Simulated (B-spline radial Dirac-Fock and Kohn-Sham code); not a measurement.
## What relativity does to the binding energies of Md⁷⁵⁺

System: mendelevium as Md⁷⁵⁺, [Ar] 3d8.

Both columns are ΔSCF binding energies of the configuration average from a radial finite-basis atomic code: non-relativistic Hartree-Fock with a point nucleus, and Dirac-Fock with a finite nucleus and the Coulomb interaction alone, averaged over the two j levels with weights 2j+1.

```csv
shell,Hartree-Fock (eV),Dirac-Fock (eV),shift (eV),shift (%)
1s,128145.4,152323.3,+24177.86,+18.87
2s,27195.8,34156.7,+6960.91,+25.60
2p,26562.1,29101.6,+2539.50,+9.56
3s,10641.4,12659.6,+2018.21,+18.97
3p,10346.6,11214.3,+867.71,+8.39
3d,9848.3,9954.9,+106.56,+1.08
```

Relativity binds 1s, 2s, 2p, 3s, 3p, 3d more strongly, among those listed most of all 2s in relative terms.

Values without a named source are computed, but for edge energies of neutral atoms, which are taken from tables.
